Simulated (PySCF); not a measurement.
Ionisation energy of At⁶³⁺ by level of theory

At⁶³⁺ [Ar] 3d4 [3d3/2^4, M_J = 0] → At⁶⁴⁺ [Ar] 3d3 [3d3/2^3, M_J = 3/2], as a difference of total energies. All numbers are calculated (PySCF 2.14, the two-component X2C-1e Hamiltonian, in an even-tempered Gaussian basis (15 s from 21 bohr⁻², ratio 2.8; 13 p from 27 bohr⁻², ratio 2.8; 8 d from 27 bohr⁻², ratio 2.8; 3 f from 87 bohr⁻², ratio 3)). Correlated levels: [Ne] frozen; the 72 highest virtual spinors dropped. "Screened" scales the spin-orbit matrix elements by Boettger's factors to mimic the two-electron term; Breit and QED terms are absent.

| method | ionisation energy (eV) |
| --- | --- |
| GHF (spin-free) | 7001.1 |
| GMP2 (spin-free) | 7001.1 |
| GHF (screened spin-orbit) | 7073.6 |
| GMP2 (screened spin-orbit) | 7074.4 |

Breit and QED terms and the two-electron picture change are absent.

The spin-free rows relax to the high-spin LS determinant and lack the spin-orbit shift.

The labels give the starting determinants; with spin-orbit coupling the two ends relaxed to ⟨J²⟩ = 0.00, ⟨L²⟩ = 2.51, ⟨S²⟩ = 2.51 and ⟨J²⟩ = 3.75, ⟨L²⟩ = 7.53, ⟨S²⟩ = 2.10.

For comparison: 7068 ± 19 eV (theoretical estimate listed by NIST; NIST Atomic Spectra Database, ionization energies).
